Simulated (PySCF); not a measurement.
# GeB3H8N3

GeB3H8N3 is a molecule, neutral, singlet. The structure, one conformer, was relaxed in the gas phase by PBE0-D3(BJ)/def2-SVP. No frequency run checks that it is a minimum.

SMILES: [GeH3][B]1NBNBN1

```
atom   x (Å)   y (Å)   z (Å)
  N1  -0.361  -1.056   0.394
  B2  -1.752  -0.948   0.087
  N3  -2.199   0.268  -0.508
  B4  -1.320   1.352  -0.794
  N5   0.060   1.183  -0.463
  B6   0.575  -0.009   0.130
 Ge7   2.591  -0.212   0.573
  H8  -0.035  -1.913   0.821
  H9  -2.517  -1.853   0.325
 H10  -3.181   0.366  -0.733
 H11  -1.721   2.376  -1.296
 H12   0.694   1.946  -0.658
 H13   2.824  -0.803   1.981
 H14   3.312  -1.156  -0.416
 H15   3.334   1.142   0.515
```

Shieldings: GIAO PBE0/pcSseg-1. Shifts are against computed references at the same level: H TMS (σ 31.27 ppm). Core levels by delta-SCF with SCAN, pcX-2 on the ionised atom and pcseg-1 elsewhere, spin-free X2C; from the vacuum level, for chosen atoms.

Task: Give the NMR and core-level values of the distinct atoms.

Result: 
```json
{"atoms": "N1", "bonded to": "2 B + 1 H", "σ (ppm)": "108.6", "δ (ppm)": "-", "core level (eV)": "1s 404.70"}
{"atoms": "B2", "bonded to": "2 N + 1 H", "σ (ppm)": "73.7", "δ (ppm)": "-", "core level (eV)": "1s 195.87"}
{"atoms": "N3", "bonded to": "2 B + 1 H", "σ (ppm)": "118.9", "δ (ppm)": "-", "core level (eV)": "1s 404.76"}
{"atoms": "B4", "bonded to": "2 N + 1 H", "σ (ppm)": "73.7", "δ (ppm)": "-", "core level (eV)": "-"}
{"atoms": "N5", "bonded to": "2 B + 1 H", "σ (ppm)": "106.8", "δ (ppm)": "-", "core level (eV)": "1s 404.69"}
{"atoms": "B6", "bonded to": "1 Ge + 2 N", "σ (ppm)": "67.0", "δ (ppm)": "-", "core level (eV)": "1s 195.74"}
{"atoms": "Ge7", "bonded to": "1 B + 3 H", "σ (ppm)": "1676.0", "δ (ppm)": "-", "core level (eV)": "-"}
{"atoms": "H8", "bonded to": "1 N", "σ (ppm)": "25.39", "δ (ppm)": "5.87", "core level (eV)": "-"}
{"atoms": "H9", "bonded to": "1 B", "σ (ppm)": "26.51", "δ (ppm)": "4.75", "core level (eV)": "-"}
{"atoms": "H10", "bonded to": "1 N", "σ (ppm)": "25.50", "δ (ppm)": "5.77", "core level (eV)": "-"}
{"atoms": "H11", "bonded to": "1 B", "σ (ppm)": "26.51", "δ (ppm)": "4.76", "core level (eV)": "-"}
{"atoms": "H12", "bonded to": "1 N", "σ (ppm)": "25.30", "δ (ppm)": "5.97", "core level (eV)": "-"}
{"atoms": "H13 H14 H15", "bonded to": "1 Ge", "σ (ppm)": "27.87", "δ (ppm)": "3.39", "core level (eV)": "-"}
```

Values are those of this one static structure, with the three H of a rotating XH3 group averaged; atoms that internal rotation interchanges would show their mean in an NMR spectrum.

The core-hole states of B2, B6 are spin-contaminated (⟨S²⟩ 0.81, 0.80 against 0.75 for a pure doublet), so those values and differences from them are less sure.

Task: By CAM-B3LYP/def2-SVPD (TDDFT singlets, Tamm-Dancoff triplets, ionisation by delta-SCF), where does absorption start, and what does vertical ionisation take?

Result: The lowest singlet lies at 6.49 eV (f 0.021), the strongest of the first 6 at 7.52 eV (f 0.300), the lowest triplet at 5.66 eV; vertical ionisation takes 10.07 eV.

Shieldings and excitations lack spin-orbit coupling, which matters at and next to atoms heavier than Zn.

The 3 runs behind this took 5.2 min in all, one thread each of Intel Xeon 6975P-C on a shared host, launched as `OMP_NUM_THREADS=1 python cluster_run.py task.json out`.
